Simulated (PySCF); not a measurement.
# Why did this PySCF run fail?

```python
from pyscf import gto, scf, mp

mol = gto.M(
    atom='At 0 0 0; F 0 0 2.346',
    basis='def2-svp',
    ecp={'At': 'def2-svp'},
    charge=0,
    spin=96,
    symmetry=True,
    verbose=4,
)
mf = scf.RHF(mol)
mf.kernel()
mp.MP2(mf, frozen=5).kernel()
mf.dip_moment()
print('orbital energies (hartree):', mf.mo_energy[..., max(0, mol.nelec[1]-3):mol.nelec[0]+3].round(4))
```

```bash
$ OMP_NUM_THREADS=1 python input.py
```

The log, shortened:

```
Traceback (most recent call last):
  File "input.py", line 3, in <module>
    mol = gto.M(
          ^^^^^^
  File "pyscf/gto/mole.py", line 119, in M
    mol.build(*args, **kwargs)
  File "pyscf/gto/mole.py", line 2604, in build
    self.nelec
  File "pyscf/gto/mole.py", line 2390, in nelec
    assert (nalpha >= 0 and nbeta >= 0)
            ^^^^^^^^^^^^^^^^^^^^^^^^^^
AssertionError
```

Which setting is at fault, why, and what does a mended input give?

The spin (2S) (96): it asks for more unpaired electrons than the system has. With this edit
```diff
-     spin=96,
+     spin=0,
```
the run finishes: E(SCF) = -360.620236 Eh, 9 cycles, E(MP2) − E(SCF) = -0.30811 Eh, μz(SCF) = -4.77 D.

Stability towards an unrestricted solution was not tested. The bond length is a typed value, not an optimised one.
